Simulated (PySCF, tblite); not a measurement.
C5H12SSeSi.
Geometry (GFN2-xTB, Å), atoms numbered from 1 in this order:
```xyz
20
C5H12SSeSi angstrom
S      2.9823   -1.3734   -0.0470
C      2.0398    0.1890   -0.1157
C      0.5442   -0.0047    0.1366
C     -0.1281    1.3694    0.2490
C     -1.4897    1.3489    0.9244
Se    -2.9558    0.6192   -0.1914
Si    -1.8774   -1.3373   -0.6397
C     -0.0674   -0.8599   -0.9731
H      2.7395   -1.6308    1.2375
H      2.4842    0.8709    0.6102
H      2.2167    0.5776   -1.1186
H      0.4276   -0.5251    1.0964
H      0.5144    2.0265    0.8446
H     -0.2179    1.8150   -0.7448
H     -1.4663    0.7628    1.8447
H     -1.8059    2.3646    1.1657
H     -2.5273   -1.9111   -1.8098
H     -1.9553   -2.2148    0.5330
H      0.5338   -1.7632   -1.0889
H      0.0034   -0.3132   -1.9164
```

Jobs on this species (20 atoms, 106 electrons) with PySCF (density fitting) and tblite. Hardware of each: Arm Neoverse N1, one thread (shared host). Times come from a shared host and carry two figures at best.

| level and settings | work | basis functions | SCF cycles | wall time |
| --- | --- | --- | --- | --- |
| PBE0/pcSseg-1 | shieldings, ring-centre shieldings, charges and field gradients | 234 | ? | ? |
| GFN2-xTB | Hessian by finite differences | – | – | – |
| GFN2-xTB | L-BFGS relaxation | – | – | – |

Q: Fill in the missing figures.

A: 
- PBE0/pcSseg-1; shieldings, ring-centre shieldings, charges and field gradients: 1.7 min, 12 SCF cycles
